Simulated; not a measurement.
Calculated with an electronic-structure code (gas phase, PBE0-D4/def2-TZVP geometries, no zero-point term in ΔE). CCSD(T)/CBS adds triple-zeta CCSD(T) − MP2 to the extrapolated MP2 energy (def2 sets, frozen cores). This one scheme is used for every species. Functionals use def2-TZVPP. B3LYP here is the variant with VWN-RPA as its local correlation; programs differ in this. Scalar relativity is left out up to krypton. Each species was taken in one conformer, which may not be the lowest.

`N[CH]([SiH3])[ZnH]` + `N[SiH2]F` → `F[SiH2]N[SiH3]` + `N[CH2][ZnH]`  (ligand exchange at the Si–C bond)

Is it downhill or uphill in electronic energy at CCSD(T)/CBS, and by how much? (An estimate is asked.)

The program gave: Downhill: ΔE = -13.8 kcal/mol.

What do these levels give: PBE-D4, PBE0-D4, B3LYP-D4, ωB97X-V, ωB97M-V, PBE, r2SCAN, PBE0, SCS-MP2/def2-TZVPP, HF/CBS(def2), MP2/CBS(def2), CCSD/CBS(def2)? (An estimate is asked.)

The program gave: PBE-D4 -10.4, PBE0-D4 -12.1, B3LYP-D4 -13.4, ωB97X-V -14.0, ωB97M-V -13.7, PBE -10.8, r2SCAN -12.3, PBE0 -12.4, SCS-MP2/def2-TZVPP -15.1, HF/CBS(def2) -18.5, MP2/CBS(def2) -14.0, CCSD/CBS(def2) -14.6 kcal/mol.

Largest T1 diagnostic among the species: 0.014.

From PBE to PBE0 (25 % exact exchange), in def2-TZVPP and without D4, ΔE moves by −1.6 kcal/mol. In def2-TZVPP, CCSD(T) changes the Hartree–Fock value by +4.1 kcal/mol (the triples alone add +0.8 kcal/mol) and MP2 by +4.0 kcal/mol.

Wall times of runs on species here (7 to 11 atoms): PBE-D4/def2-TZVPP single point (4 runs), 1.7 to 3.2 s each on 2 to 4 threads; PBE0-D4/def2-TZVP vibrational analysis (3 runs), 43 s to 1.8 min each on 2 threads, plus one NVIDIA H100 GPU for one of the runs. They ran on various AMD EPYC and Arm Neoverse processors (where recorded). Some hosts and some GPUs were shared, so the times are rough. The program was a development build.
